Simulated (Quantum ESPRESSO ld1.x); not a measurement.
Species: the americium ion Am47+. Configuration: [Kr] 4d10 4f2. Method: scalar-relativistic Kohn-Sham, LDA (Slater exchange, VWN5 correlation), spin-polarised, spherical densities, point nucleus; open shells are filled with parallel spins first; computed with ld1.x of Quantum ESPRESSO 7.5.

X-ray form factor f0, the Fourier transform of the density (f0(0) = 48):

| sin(theta)/lambda (1/angstrom) | f0 (electrons) |
|---|---|
| 0.05 | 47.954 |
| 0.1 | 47.815 |
| 0.15 | 47.586 |
| 0.2 | 47.268 |
| 0.25 | 46.864 |
| 0.3 | 46.377 |
| 0.4 | 45.173 |
| 0.5 | 43.695 |
| 0.6 | 41.991 |
| 0.8 | 38.113 |
| 1 | 33.961 |
| 1.25 | 28.950 |
| 1.5 | 24.602 |
| 2 | 18.532 |

Cost: the run behind this took 1.1 s on one thread (processor not recorded).
